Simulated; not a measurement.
Isolated molecules relaxed with PBE0-D4/def2-TZVP; ΔE leaves out vibrations. CBS: MP2 limit from def2 TZ/QZ plus the TZ coupled-cluster correction, frozen cores. Functionals use def2-TZVPP. B3LYP here is the variant with VWN-RPA as its local correlation; programs differ in this. Elements past krypton have def2 core potentials. For Sn outer-core shells are correlated without core-valence functions, which leaves a few kJ/mol of doubt a bond. Each species was taken in one conformer, which may not be the lowest.

`C[S][Sn][SH]` + `O[SiH2][SiH](F)Cl` → `C[S][Sn][F]` + `O[SiH2][SiH](S)Cl`  (redistribution)

Problem. Is it downhill or uphill in electronic energy at CCSD(T)/CBS, and by how much? (Best estimate.)

Solution. The calculation gave: Uphill: ΔE = +69.0 kJ/mol.

Problem. What do these levels give: PBE-D4, r2SCAN-D4, PBE0-D4, B3LYP-D4, ωB97M-V, B2PLYP, PBE0, B3LYP, SCS-MP2/def2-TZVPP, CCSD(T)/def2-TZVPP, HF/def2-QZVPP, SCS-MP2/def2-QZVPP? (An estimate is asked.)

Solution. Computed: PBE-D4 54.6, r2SCAN-D4 63.2, PBE0-D4 62.7, B3LYP-D4 65.2, ωB97M-V 63.4, B2PLYP 67.9, PBE0 63.1, B3LYP 65.5, SCS-MP2/def2-TZVPP 73.1, CCSD(T)/def2-TZVPP 72.1, HF/def2-QZVPP 82.1, SCS-MP2/def2-QZVPP 71.4 kJ/mol.

Largest T1 diagnostic among the species: 0.016.

In def2-TZVPP, CCSD(T) changes the Hartree–Fock value by −10.4 kJ/mol (the triples alone add −1.9 kJ/mol) and MP2 changes it by −8.4 kJ/mol. From PBE to PBE0 (25 % exact exchange), in def2-TZVPP and without D4, ΔE moves by +8.2 kJ/mol.

Wall-clock times of runs on species here (7 to 10 atoms): PBE-D4/def2-TZVPP single point (4 runs), 2.4 to 3.2 s each on 2 to 4 threads; PBE0-D4/def2-TZVP vibrational analysis, 2.3 min on 2 threads. They ran on various AMD EPYC, Arm Neoverse and Intel Xeon processors (where recorded). Some hosts were shared, and the program was a development build.
